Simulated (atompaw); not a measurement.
Building the PAW (atompaw) potential for iridium (PBEsol, scalar-relativistic).

Input for atompaw 4.2.0.5:

```
Ir 77
GGA-PBESOL scalarrelativistic loggrid 2001 logderivrange -9 5 351
6 6 5 4 0 0
6 1 0
5 2 7
0 0 0
c
c
c
c
v
v
c
c
c
v
v
c
c
v
c
2
1.95 1.90 1.80 1.25
n
n
y
1.05
n
custom rrkj gramschmidtortho sinc
3 1 troulliermartins
1.35
1.95
1.95
1.75
1.80
1.95
PWSCFOUT
UPFDX 0.0125d0 UPFXMIN -7.d0 UPFZMESH 77.d0
END
```

Command:

```bash
atompaw < Ir.input > Ir.log
```

Resulting log (summary file):

```
Completed calculations for Ir (AE)

 Exchange-correlation type: GGA, Perdew-Burke-Ernzerhof modified (PBEsol)

 Radial integration grid is logarithmic
 r0 =   8.9017562E-05 h =   6.8543523E-03   n =      2001 rmax =   8.0000000E+01

 Scalar relativistic calculation

 AEatom converged in  39 iterations
   nz     =  77.00
   delta  =       6.198038425191E-16

 All Electron Orbital energies:
  n  l      occupancy      energy
  1  0      2.0000000E+00 -5.5940860E+03
  2  0      2.0000000E+00 -9.7861096E+02
  3  0      2.0000000E+00 -2.2887515E+02
  4  0      2.0000000E+00 -4.8801676E+01
  5  0      2.0000000E+00 -7.2056595E+00
  6  0      2.0000000E+00 -4.6856586E-01
  2  1      6.0000000E+00 -8.5017112E+02
  3  1      6.0000000E+00 -1.9132763E+02
  4  1      6.0000000E+00 -3.6488116E+01
  5  1      6.0000000E+00 -4.0218883E+00
  6  1      0.0000000E+00 -8.6391263E-02
  3  2      1.0000000E+01 -1.5000908E+02
  4  2      1.0000000E+01 -2.1375417E+01
  5  2      7.0000000E+00 -5.2743690E-01
  4  3      1.4000000E+01 -4.5746540E+00

 Total energy
   Total                    :   -35645.00676373330498

 ---
 Completed calculations for Ir (SC)

 Exchange-correlation type: GGA, Perdew-Burke-Ernzerhof modified (PBEsol)

 Radial integration grid is logarithmic
 r0 =   8.9017562E-05 h =   6.8543523E-03   n =      2001 rmax =   8.0000000E+01

 Scalar relativistic calculation

 SCatom converged in   4 iterations
   nz     =  77.00
   delta  =       2.558168547594E-15

 Valence Electron Orbital energies:
  n  l      occupancy      energy
   5  0      2.0000000E+00 -7.2056595E+00
   6  0      2.0000000E+00 -4.6856586E-01
   5  1      6.0000000E+00 -4.0218883E+00
   6  1      0.0000000E+00 -8.6391264E-02
   5  2      7.0000000E+00 -5.2743690E-01

 Total energy
   Total                    :   -35645.00676375497278
   Valence                  :     -862.99493825473542

 PAW parameters:
       lmax =            2
         rc =    1.9616339392132496
        irc =         1460
   rc_shape =    1.9085792131045143
    rc_vloc =    1.8067355444869146
    rc_core =    1.2563609350322862
   Vloc: Norm-conserving Troullier-Martins with l= 3;e=   1.0000E+00
   Projector type: RRKJ pseudization + Gram-Schmidt ortho.
   Sinc^2 compensation charge shape zeroed at   1.9086E+00

 Number of basis functions     6
 No.   n  nodes  l      Energy         Cp coeff         Occ
  1    5    4    0   -0.7205659E+01  0.1000000E+01  0.2000000E+01
  2    6    5    0   -0.4685659E+00 -0.1093515E+00  0.2000000E+01
  3    5    3    1   -0.4021888E+01  0.1000000E+01  0.6000000E+01
  4    6    4    1   -0.8639126E-01 -0.2361046E+01  0.0000000E+00
  5    5    2    2   -0.5274369E+00  0.1000000E+01  0.7000000E+01
  6  999    3    2    0.1050000E+01 -0.4954927E+01  0.0000000E+00

 Eigenvalues of overlap operator (in the basis of projectors):
    1        3.17789863E-05
    2        5.37601580E-02
    3        2.72230142E-01
    4        8.48066706E-01
    5        5.10990452E+01
    6        1.29209230E+05

 Orbital leakage outside PAW augmentation regions
   orb  is_core?  %out_of_sphere
   1 0    T           0.00
   2 0    T           0.00
   3 0    T          -0.00
   4 0    T           0.00
   5 0    F           0.75
   6 0    F          82.87
   2 1    T           0.00
   3 1    T           0.00
   4 1    T           0.00
   5 1    F           3.40
   6 1    F          96.49
   3 2    T           0.00
   4 2    T           0.00
   5 2    F          30.02
   4 3    T           0.06

 Summary of PAW energies
   Total valence energy     :   -862.99495615917351
   Smooth energy            :      6.11151730331997
   One center               :   -869.10647346249345
   Smooth kinetic           :     66.86655990125351
   Vloc energy              :    -45.32274184688887
   Smooth exch-corr         :    -30.20916350171173
   One-center xc            :   -651.78155815642731
```

The run took about 13 s on one core of a shared server CPU.
